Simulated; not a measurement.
Species: Rf VI. Configuration: [Rn] 5f13. Method: Dirac Kohn-Sham, PBE, spin-unpolarised, spherical densities, point nucleus; open shells fill j = l - 1/2 first; computed with a radial shooting solver on a logarithmic mesh with Libxc functionals.

X-ray form factor f0, the Fourier transform of the density (f0(0) = 99):

sin(theta)/lambda (1/angstrom)  f0 (electrons)
0.05                                    98.271
0.1                                     96.169
0.15                                    92.932
0.2                                     88.891
0.25                                    84.396
0.3                                     79.760
0.4                                     70.931
0.5                                     63.363
0.6                                     57.146
0.8                                     47.776
1                                       41.029
1.25                                    34.717
1.5                                     29.708
2                                       21.920

The calculation behind this needed 0.28 s (wall time) on one thread (processor not recorded).
